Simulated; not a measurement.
Species: V+. Configuration: [Ne] 3s1.5 3p6 3d4.5 (fractional occupations, a model configuration). Method: scalar-relativistic Kohn-Sham, PBE, spin-polarised, spherical densities, finite nucleus; open shells are filled with parallel spins first; Fermi nuclear charge, rms radius 3.6002 fm; computed with a radial shooting solver on a logarithmic mesh with Libxc functionals.

Radial electron density D(r) = 4 pi r^2 rho(r):

r (bohr)  D(r) (e/bohr)  spin D(r)
0.005745          2.770    0.00748
0.00754           4.361     0.0117
0.009977          6.772     0.0181
0.0132            10.14     0.0267
0.01733           14.36     0.0370
0.02293           19.32     0.0476
0.03009           23.90     0.0542
0.03982           26.95     0.0511
0.05226           27.05     0.0343
0.06915           24.28    0.00795
0.09076           21.22   -0.00320
0.1201            21.42     0.0395
0.1576            25.74      0.153
0.2086            29.52      0.311
0.2738            26.30      0.485
0.3622            16.77      0.849
0.4793            9.820       1.69
0.6291            10.01       2.84
0.8323            11.72       3.54
1.093             9.540       3.22
1.446             5.179       2.27
1.897             2.159       1.34
2.511            0.7616      0.638
3.295            0.2468      0.237
4.36            0.05821     0.0579
5.723          0.008539    0.00854
7.572         0.0005337   0.000534

D(r) has 3 maxima, at r = 0.0460, 0.215, 0.832 bohr, and minima at 0.103, 0.536 bohr, inside which lie 2.13, 10.56 electrons.

The calculation behind this took 0.16 s on one thread (processor not recorded).
